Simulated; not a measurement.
Reactions of CH6O3Si (`C[Si](O)(O)O`).

Program: an electronic-structure code. Geometries: PBE0-D4/def2-TZVP. ΔE: electronic, gas phase. CBS: MP2 limit from def2 TZ/QZ plus the TZ coupled-cluster correction, frozen cores. This one scheme is used for every species. Functionals use def2-TZVPP. Triplets are unrestricted, without spin–orbit coupling. Elements past krypton have def2 core potentials. For Au, Br, Te outer-core shells are correlated without core-valence functions, which leaves a few kJ/mol of doubt a bond. Scalar relativity is left out up to krypton. One conformer a species, not always the lowest.

```tsv
reaction	MP2/CBS(def2) (kJ/mol)	r2SCAN-D4 (kJ/mol)
`C[Si](O)(O)O` + H₂Te → `O[Si](O)(O)[TeH]` + CH₄	-64	-55
`C[Si](O)(O)O` → `OO` + `C[Si]O`	804	768
`C[Si](O)(O)O` + `BN` → `O[SiH](O)O` + `BNC`	84	85
`C[Si](O)(O)O` + `CCS` → `CCS[Si](O)(O)O` + CH₄	-69	-68
`C[Si](O)(O)O` → `OC(O)O[SiH3]`	435	407
`C[Si](O)(O)O` → `[CH2]` (triplet) + `O[SiH](O)O`	499	468
`C[Si](O)(O)O` + `C[SiH](O)O` → `C[SiH](O)O[Si](C)(O)O` + H₂O	-20	-15
`C[Si](O)(O)O` + `[OH][Au]` → `C[O][Au]` + `O[SiH](O)O`	117	102
`C[Si](O)(O)O` + HBr → `C[Si](O)(O)Br` + H₂O	-3	6
`C[Si](O)(O)O` + `O[SiH2]N[SiH](O)F` → `O[SiH2]N[Si](O)(O)O` + `C[SiH](O)F`	-4	-6
```

**Question.** Give the CCSD(T)/CBS values in the same order. (An estimate is asked.)

**Answer.** The program gave: -55, 766, 81, -64, 416, 486, -20, 109, 4, -5 kJ/mol.

Largest T1 diagnostic: 0.033, for `C[O][Au]`, so its coupled-cluster energy is less sure.

Wall times of runs on species here (2 to 18 atoms): PBE0-D4/def2-TZVPP single point (23 runs), 0.2 to 14 s each on 2 to 4 threads, plus one NVIDIA H100 GPU for 4 of the runs; PBE0-D4/def2-TZVP relaxation (23 runs), 0.8 to 95 s each on 2 to 4 threads, plus one NVIDIA H100 GPU for 6 of the runs. They ran on various AMD EPYC, Arm Neoverse and Intel Xeon processors (where recorded). Some hosts and some GPUs were shared, and the program was a development build.
